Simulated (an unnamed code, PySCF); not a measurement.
Noncovalent pair: C2H4 (SMILES C=C) (first 6 atoms) with H4OSi (SMILES O[SiH3]); geometry from B3LYP-D3(BJ)/def2-TZVP.
(charge 0, multiplicity 1):
```xyz
12

C     -0.355    -0.469    -0.018
C      0.466     0.570     0.003
H     -1.165    -0.539    -0.735
H     -0.247    -1.284     0.686
H      1.272     0.636     0.723
H      0.367     1.394    -0.694
O      0.694    -0.962     3.166
Si    -0.319     0.231     3.707
H      1.566    -1.030     3.562
H     -0.420     0.200     5.189
H     -1.636    -0.042     3.105
H      0.154     1.578     3.308
```

Interaction energies are E(AB) − E(A) − E(B) at the monomers' geometry in the complex; basis-set methods are counterpoise corrected. Rows marked so take none.

Frozen-core correlation. CBS(a, b) extrapolates the correlation energy as X⁻³ and adds the Hartree–Fock energy of set b. Rows in 3-21G, 6-311+G**, 6-31G* carry no dispersion term and start afresh at each structure (6-31G* with six Cartesian d functions). MP2/6-31G* freezes PySCF's default core.

The values were computed with the unnamed code (Gaussian basis) for Hartree–Fock, density functionals and correlated methods; PySCF for 3-21G rows, 6-311+G** rows, 6-31G* rows, the dispersion terms. Values without a source in brackets are computed.

Other levels give for the interaction energy: PBE/def2-TZVPPD -0.44; B3LYP/def2-TZVPPD 0.44; B3LYP-D3(BJ)/def2-TZVPPD -1.98; wB97M-V/def2-TZVPPD -1.78; MP2/CBS(aug-cc-pV(D+d)Z, aug-cc-pV(T+d)Z) + ΔCCSD(T)/aug-cc-pV(D+d)Z -1.75 kcal/mol.

Question: What do these common cheap choices give for the same quantity: HF/6-31G*, BP86/6-31G* (no counterpoise), B3LYP/3-21G (no counterpoise), B3LYP/6-31G* (no counterpoise), B3LYP/6-311+G** (no counterpoise), M06-2X/6-31G* (no counterpoise), MP2/6-31G*, MP2/6-31G* (no counterpoise)?

Answer: HF/6-31G* 0.77; BP86/6-31G* (no counterpoise) -0.22; B3LYP/3-21G (no counterpoise) -2.36; B3LYP/6-31G* (no counterpoise) -0.90; B3LYP/6-311+G** (no counterpoise) 0.11; M06-2X/6-31G* (no counterpoise) -3.05; MP2/6-31G* -0.11; MP2/6-31G* (no counterpoise) -2.13 kcal/mol. They span -3.05 to 0.77 kcal/mol.

The unnamed code is an electronic-structure program.
